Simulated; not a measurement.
A set of 12 reactions (group exchange), with CCSD(T)/CBS values in kJ/mol:

| reaction | ΔE |
| --- | --- |
| `C=C[SiH](O)F` + `[CH3][AlH][Cl]` → `[CH3][Al]([Cl])[SiH](O)F` + `C=C` | 24.8 |
| `[Cl][Ga]([Cl])[GeH3]` + `[SiH3][SiH2][SiH3]` → `[SiH3][SiH2][SiH2][GeH3]` + `[Cl][GaH][Cl]` | 23.8 |
| `[OH][Hf]12345678([Cl])([C@H]9[C@@H]1[C@@H]2[C@@H]3[C@H]94)[C@H]1[C@@H]5[C@@H]6[C@@H]7[C@H]18` + CH₄ → `[CH3][Hf]12345678([OH])([C@H]9[C@@H]1[C@@H]2[C@@H]3[C@H]94)[C@H]1[C@@H]5[C@@H]6[C@@H]7[C@H]18` + HCl | 205.6 |
| `C=C[SiH](O)F` + `F[SiH3]` → `C=C[SiH](F)[SiH2]F` + H₂O | 131.2 |
| `C=C[SiH](O)F` + `BN(C)[SiH3]` → `BN([SiH3])CC=C` + `O[SiH2]F` | 33.4 |
| `[F][Ge]([F])([Cl])[I]` + `NO` → `[NH2][Ge]([F])([F])[Cl]` + `OI` | -43.2 |
| `[SiH3]O[CH]1[NH][AlH]1` + CH₄ → `C[CH]1[NH][AlH]1` + `O[SiH3]` | 1.4 |
| `C=C[SiH](O)F` + `O[SiH3]` → `C=C[SiH](O)[SiH2]O` + H–F | 172.5 |
| `[OH][Hf]12345678([Cl])([C@H]9[C@@H]1[C@@H]2[C@@H]3[C@H]94)[C@H]1[C@@H]5[C@@H]6[C@@H]7[C@H]18` + CH₄ → `[CH3][Hf]12345678([Cl])([C@H]9[C@@H]1[C@@H]2[C@@H]3[C@H]94)[C@H]1[C@@H]5[C@@H]6[C@@H]7[C@H]18` + H₂O | 145.1 |
| `C=C(Br)CC` + `[OH][GaH][OH]` → `C[CH2][Ga]([OH])[OH]` + `C=CBr` | -7.0 |
| `CCCCC(=O)OCCC` + `CCl` → `CCCOC(=O)CCCl` + `CCC` | -3.1 |
| `CCCCC(=O)OCCC` + `CCCl` → `CCCOC(=O)CCCl` + `CCCC` | 5.5 |

Program: an electronic-structure code. Geometries: PBE0-D4/def2-TZVP. ΔE: electronic, gas phase. CCSD(T)/CBS adds triple-zeta CCSD(T) − MP2 to the extrapolated MP2 energy (def2 sets, frozen cores). This one scheme is used for every species. Functionals use def2-TZVPP. B3LYP here is the variant with VWN-RPA as its local correlation; programs differ in this. Elements past krypton have def2 core potentials. For Br, Ga, Ge, Hf, I outer-core shells are correlated without core-valence functions, which leaves a few kJ/mol of doubt a bond. Scalar relativity is left out up to krypton. Each species was taken in one conformer, which may not be the lowest. Close contacts that the SMILES don't draw, and that count in the energies: H···Al 1.97 Å in `[SiH3]O[CH]1[NH][AlH]1`.

Give the mean, mean absolute and largest difference (level minus CCSD(T)/CBS, kJ/mol) for: PBE-D4, PBE0-D4, B3LYP-D4, PBE0, B3LYP, HF/def2-TZVPP, MP2/def2-TZVPP, SCS-MP2/def2-TZVPP, CCSD/def2-TZVPP, HF/def2-QZVPP, MP2/def2-QZVPP, SCS-MP2/def2-QZVPP, MP2/CBS(def2), CCSD/CBS(def2). (Estimate.)

Computed: 
```
             level  mean  mean absolute  largest
            PBE-D4  -1.5            9.3    -23.2
           PBE0-D4   0.2            7.3     19.7
          B3LYP-D4   3.1            4.3     15.6
              PBE0   0.9            6.5     18.3
             B3LYP   4.0            7.0     21.9
     HF/def2-TZVPP   9.6           14.7     36.7
    MP2/def2-TZVPP   2.9            4.0     11.2
SCS-MP2/def2-TZVPP   3.4            5.1     13.7
   CCSD/def2-TZVPP   1.9            3.1      7.2
     HF/def2-QZVPP   9.4           14.5     39.0
    MP2/def2-QZVPP   2.0            3.5      8.9
SCS-MP2/def2-QZVPP   2.5            4.7     12.2
     MP2/CBS(def2)   1.4            3.1      6.6
    CCSD/CBS(def2)   0.5            1.8     -6.0
```

The largest T1 diagnostic in the set is 0.015, for `[SiH3]O[CH]1[NH][AlH]1` (customary mark 0.02).

CCSD(T)/CBS is a level of theory with its own doubt, and the functionals carry their triple-zeta basis error, so these figures describe this set and don't rank the functionals.

Wall-clock times of runs on species here (2 to 27 atoms): PBE-D4/def2-TZVPP single point (38 runs), 0.2 to 9.1 s each on 2 to 11 threads, plus one NVIDIA H100 GPU for 7 of the runs; PBE0-D4/def2-TZVPP single point (38 runs), 0.15 to 7.5 s each on 2 to 11 threads, plus one NVIDIA H100 GPU for 7 of the runs; CCSD(T)/def2-QZVPP single point (9 runs), 0.75 to 28 s each on 2 to 4 threads, plus one NVIDIA H100 GPU for 2 of the runs; MP2/def2-QZVPP single point (29 runs), 3.5 to 41 s each on 2 to 11 threads, plus one NVIDIA H100 GPU for 8 of the runs; CCSD(T)/def2-TZVPP single point (38 runs), 0.25 s to 11 min each on 2 to 11 threads, plus one NVIDIA H100 GPU for 8 of the runs; PBE0-D4/def2-TZVP vibrational analysis (30 runs), 0.8 s to 3.9 min each on 2 to 8 threads. They ran on various AMD EPYC, Arm Neoverse and Intel Xeon processors (where recorded). Some hosts and some GPUs were shared with other jobs. The program was a development build.
